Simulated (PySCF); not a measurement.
CdSe (SMILES [Se]=[Cd]), singlet, at a GFN2-xTB geometry (such geometries of metal compounds can be far from the true shape) (all electrons, no relativity); M06L/3-21G run with PySCF.

Starting point, a job that works:

Input for PySCF:
```python
from pyscf import gto, scf, dft

mol = gto.M(
    atom='''
Cd   -0.000000   -0.000000   -0.959416
Se    0.000000    0.000000    1.354470
''',
    basis='3-21g',
    charge=0,
    spin=0,
    verbose=5,
)

mf = dft.RKS(mol)
mf.xc = 'm06l'
mf.kernel()
```

It converges to -7832.17067 Eh.

Edit:
```diff
     atom='''
-Cd   -0.000000   -0.000000   -0.959416
-Se    0.000000    0.000000    1.354470
+Cd   -0.00000000   -0.00000000   -0.95941617
+Se    0.00000000    0.00000000    0.08183256
 ''',
```

Q: What happens when this is run?

A: Atom 2 was placed far too close to atom 1. The run ends without an error, but with the wrong result: -7825.97411 Eh against -7832.17067 Eh for the correct input (6.20 Eh). Signs: nuclear repulsion 829.41 Eh in place of 373.23 Eh.

Edit:
```diff
     atom='''
-Cd   -0.000000   -0.000000   -0.959416
-Se    0.000000    0.000000    1.354470
+Cd   -0.00000000   -0.00000000
+Se    0.00000000    0.00000000    1.35446989
 ''',
```

Q: What happens when this is run?

A: The z coordinate of atom 1 was lost. The program stops before any SCF cycle: `ValueError: Zmatrix format error at L1 Se    0.00000000    0.00000000    1.35446989`.

Edit:
```diff
     atom='''
-Cd   -0.000000   -0.000000   -0.959416
-Se    0.000000    0.000000    1.354470
+Cd   -0.00000000   -0.00000000   -1.81303380
+Se    0.00000000    0.00000000    2.55957714
 ''',
```

Q: Predict the outcome of the edited job.

A: Coordinates in bohr were typed where the program reads ångström. The run doesn't converge: `SCF not converged.`.

Edit:
```diff
     spin=0,
+    unit='Bohr',
 )
```

Q: What happens when this is run?

A: unit='Bohr' was typed over coordinates in ångström. The run ends without an error, but with the wrong result: -7829.42394 Eh against -7832.17067 Eh for the correct input (2.75 Eh). Signs: nuclear repulsion 705.31 Eh in place of 373.23 Eh.
